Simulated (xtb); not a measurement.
xtb input (GFN1-xTB):

```bash
xtb mol.xyz --gfn 1 --sp --chrg 1 --uhf 0
```
mol.xyz:
```
4

Se     0.19742117    -0.16359053     0.58407614
Cl     0.90839488     1.43153558    -0.62899113
Cl    -1.25707067    -1.14350709    -0.61827994
H     -0.78483133     0.66559362     1.34501945
```

Output:

```
-----------------------------------------------------------
     |                   =====================                   |
     |                           x T B                           |
     |                   =====================                   |
     |                         S. Grimme                         |
     |          Mulliken Center for Theoretical Chemistry        |
     |                    University of Bonn                     |
      -----------------------------------------------------------

   xtb is free software: you can redistribute it and/or modify it under
   the terms of the GNU Lesser General Public License as published by
   the Free Software Foundation, either version 3 of the License, or
   (at your option) any later version.

   xtb is distributed in the hope that it will be useful,
   but WITHOUT ANY WARRANTY; without even the implied warranty of
   MERCHANTABILITY or FITNESS FOR A PARTICULAR PURPOSE.  See the
   GNU Lesser General Public License for more details.

   Cite this work as:
   * C. Bannwarth, E. Caldeweyher, S. Ehlert, A. Hansen, P. Pracht,
     J. Seibert, S. Spicher, S. Grimme, WIREs Comput. Mol. Sci., 2020, 11,
     e01493. DOI: 10.1002/wcms.1493

   for GFN2-xTB:
   * C. Bannwarth, S. Ehlert and S. Grimme., J. Chem. Theory Comput., 2019,
     15, 1652-1671. DOI: 10.1021/acs.jctc.8b01176
   for GFN1-xTB:
   * S. Grimme, C. Bannwarth, P. Shushkov, J. Chem. Theory Comput., 2017,
     13, 1989-2009. DOI: 10.1021/acs.jctc.7b00118
   for GFN0-xTB:
   * P. Pracht, E. Caldeweyher, S. Ehlert, S. Grimme, ChemRxiv, 2019, preprint.
     DOI: 10.26434/chemrxiv.8326202.v1
   for GFN-FF:
   * S. Spicher and S. Grimme, Angew. Chem. Int. Ed., 2020, 59, 15665-15673.
     DOI: 10.1002/anie.202004239

   for ALPB and GBSA implicit solvation:
   * S. Ehlert, M. Stahn, S. Spicher, S. Grimme, J. Chem. Theory Comput.,
     2021, 17, 4250-4261. DOI: 10.1021/acs.jctc.1c00471

   for ddCOSMO and CPCM-X implicit solvation:
   * M. Stahn, S. Ehlert, S. Grimme, J. Phys. Chem. A,
     2023, XX, XXXX-XXXX. DOI: 10.1021/acs.jpca.3c04382

   for DFT-D4:
   * E. Caldeweyher, C. Bannwarth and S. Grimme, J. Chem. Phys., 2017,
     147, 034112. DOI: 10.1063/1.4993215
   * E. Caldeweyher, S. Ehlert, A. Hansen, H. Neugebauer, S. Spicher,
     C. Bannwarth and S. Grimme, J. Chem. Phys., 2019, 150, 154122.
     DOI: 10.1063/1.5090222
   * E. Caldeweyher, J.-M. Mewes, S. Ehlert and S. Grimme, Phys. Chem. Chem. Phys.
     2020, 22, 8499-8512. DOI: 10.1039/D0CP00502A

   for sTDA-xTB:
   * S. Grimme and C. Bannwarth, J. Chem. Phys., 2016, 145, 054103.
     DOI: 10.1063/1.4959605

   in the mass-spec context:
   * V. Asgeirsson, C. Bauer and S. Grimme, Chem. Sci., 2017, 8, 4879.
[...]
         6        2.0000           -0.7643929             -20.8002
         7        2.0000           -0.6854768             -18.6528
         8        2.0000           -0.6853646             -18.6497
         9        2.0000           -0.6784765             -18.4623
        10        2.0000           -0.6724337             -18.2979 (HOMO)
        11                         -0.5395100             -14.6808 (LUMO)
        12                         -0.5304927             -14.4354
        13                         -0.4516956             -12.2913
        14                         -0.3539779              -9.6322
        15                         -0.3434678              -9.3462
       ...                                ...                  ...
        29                          0.3224924               8.7755
      -------------------------------------------------------------
                  HL-Gap            0.1329237 Eh            3.6170 eV
             Fermi-level           -0.6059719 Eh          -16.4893 eV

 SCC (total)                   0 d,  0 h,  0 min,  0.009 sec
 SCC setup                      ...        0 min,  0.000 sec (  1.767%)
 Dispersion                     ...        0 min,  0.000 sec (  0.745%)
 classical contributions        ...        0 min,  0.000 sec (  0.560%)
 integral evaluation            ...        0 min,  0.002 sec ( 24.308%)
 iterations                     ...        0 min,  0.003 sec ( 38.292%)
 molecular gradient             ...        0 min,  0.003 sec ( 30.059%)
 printout                       ...        0 min,  0.000 sec (  3.909%)

         :::::::::::::::::::::::::::::::::::::::::::::::::::::
         ::                     SUMMARY                     ::
         :::::::::::::::::::::::::::::::::::::::::::::::::::::
         :: total energy             -11.896782748650 Eh    ::
         :: gradient norm              0.032446553647 Eh/a0 ::
         :: HOMO-LUMO gap              3.617038576097 eV    ::
         ::.................................................::
         :: SCC energy               -11.905567064771 Eh    ::
         :: -> electrostatic           0.132706259508 Eh    ::
         :: repulsion energy           0.010298518425 Eh    ::
         :: dispersion energy         -0.001514202305 Eh    ::
         :: halogen bond corr.         0.000000000000 Eh    ::
         :: add. restraining           0.000000000000 Eh    ::
         :: total charge               1.000000000000 e     ::
         :::::::::::::::::::::::::::::::::::::::::::::::::::::

           -------------------------------------------------
          |                Property Printout                |
           -------------------------------------------------

    * Orbital Energies and Occupations

         #    Occupation            Energy/Eh            Energy/eV
      -------------------------------------------------------------
         1        2.0000           -1.2425772             -33.8122
         2        2.0000           -1.1540860             -31.4043
         3        2.0000           -1.1441439             -31.1337
         4        2.0000           -0.8042014             -21.8834
         5        2.0000           -0.7789537             -21.1964
         6        2.0000           -0.7643929             -20.8002
         7        2.0000           -0.6854768             -18.6528
         8        2.0000           -0.6853646             -18.6497
         9        2.0000           -0.6784765             -18.4623
        10        2.0000           -0.6724337             -18.2979 (HOMO)
        11                         -0.5395100             -14.6808 (LUMO)
        12                         -0.5304927             -14.4354
        13                         -0.4516956             -12.2913
        14                         -0.3539779              -9.6322
        15                         -0.3434678              -9.3462
Note: The following floating-point exceptions are signalling: IEEE_UNDERFLOW_FLAG IEEE_DENORMAL
normal termination of xtb
        16                         -0.3341082              -9.0915
        17                         -0.3092726              -8.4157
        18                         -0.2929054              -7.9704
        19                         -0.2872359              -7.8161
        20                         -0.2870421              -7.8108
        21                         -0.2866219              -7.7994
       ...                                ...                  ...
        29                          0.3224924               8.7755
      -------------------------------------------------------------
                  HL-Gap            0.1329237 Eh            3.6170 eV
             Fermi-level           -0.6059719 Eh          -16.4893 eV

  Mulliken/CM5 charges         n(s)   n(p)   n(d)
     1Se    0.36166  0.32573   1.975  3.417  0.247
     2Cl    0.22851  0.22177   1.959  4.823 -0.010
     3Cl    0.22851  0.22177   1.959  4.823 -0.010
     4H     0.18131  0.23072   0.819  0.000  0.000

Wiberg/Mayer (AO) data.
largest (>0.10) Wiberg bond orders for each atom

 ---------------------------------------------------------------------------
     #   Z sym  total        # sym  WBO       # sym  WBO       # sym  WBO
 ---------------------------------------------------------------------------
     1  34 Se   3.424 --     3 Cl   1.249     2 Cl   1.249     4 H    0.927
     2  17 Cl   1.415 --     1 Se   1.249     3 Cl   0.141
     3  17 Cl   1.415 --     1 Se   1.249     2 Cl   0.141
     4   1 H    0.977 --     1 Se   0.927
 ---------------------------------------------------------------------------

Topologies differ in total number of bonds
Writing topology from bond orders to xtbtopo.mol

 dipole moment from electron density (au)
     X       Y       Z
  -0.1135   0.0982   0.6684  total (Debye):    1.741

           -------------------------------------------------
          | TOTAL ENERGY              -11.896782748650 Eh   |
          | GRADIENT NORM               0.032446553647 Eh/α |
          | HOMO-LUMO GAP               3.617038576097 eV   |
           -------------------------------------------------

------------------------------------------------------------------------
------------------------------------------------------------------------
 total:
 SCF:
```
